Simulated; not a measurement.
All-electron atom: Mc I in [Rn] 5f14 6d10 7s2 7p3 (a chosen configuration; the ground configuration is not known). Calculated with a radial shooting solver on a logarithmic mesh with Libxc functionals: Dirac Kohn-Sham, BLYP, spin-unpolarised, spherical densities, finite nucleus; open shells fill j = l - 1/2 first; Fermi nuclear charge, rms radius 6.1 fm (estimated from 0.836 A^(1/3) + 0.57 fm). Some entries of the table are withheld. Estimate them.

orbital,occ.,eigenvalue (eV),<r> (bohr),<1/r> (bohr^-1)
1s1/2,2,-205904.7,0.009320,199.5
2s1/2,2,-42400.63,0.03817,54.06
2p1/2,2,-41460.25,0.02927,55.28
2p3/2,4,-28809.28,0.04324,29.69
3s1/2,2,-11434.06,0.1017,18.75
3p1/2,2,-10943.44,0.09356,18.94
3p3/2,4,-7870.406,0.1185,12.14
3d3/2,4,-7072.461,0.1008,12.04
3d5/2,6,-6566.513,0.1074,11.10
4s1/2,2,-3311.580,0.2183,7.932
4p1/2,2,-3064.242,0.2133,7.900
4p3/2,4,-2180.963,0.2584,5.596
4d3/2,4,-1790.445,0.2494,5.429
4d5/2,6,-1652.278,0.2611,5.090
4f5/2,6,-1140.844,0.2401,4.881
4f7/2,8,-1099.832,0.2455,4.755
5s1/2,2,-883.5940,0.4300,3.667
5p1/2,2,-770.3614,0.4352,3.578
5p3/2,4,-512.3901,0.5223,2.686
5d3/2,4,-346.0112,0.5488,2.487
5d5/2,6,-310.2322,0.5740,2.347
6s1/2,2,-172.1968,0.8650,1.653
6p1/2,2,-129.5633,0.9146,1.547
5f5/2,6,-112.2475,(1),1.997
5f7/2,8,-104.3094,(2),1.945
6p3/2,4,-72.0954,1.137,1.164
6d3/2,4,-22.3145,1.426,0.9155
6d5/2,6,-17.4249,1.532,0.8470
7s1/2,2,-16.5297,2.093,(3)
7p1/2,2,-7.2471,2.575,0.5022
7p3/2,1,-2.5429,3.866,0.3271

Answer. 
(1) 5f5/2 <r> (bohr): 0.6503
(2) 5f7/2 <r> (bohr): 0.6656
(3) 7s1/2 <1/r> (bohr^-1): 0.6227

Time and hardware: the run behind this took 0.31 s of wall time on one thread (processor not recorded).
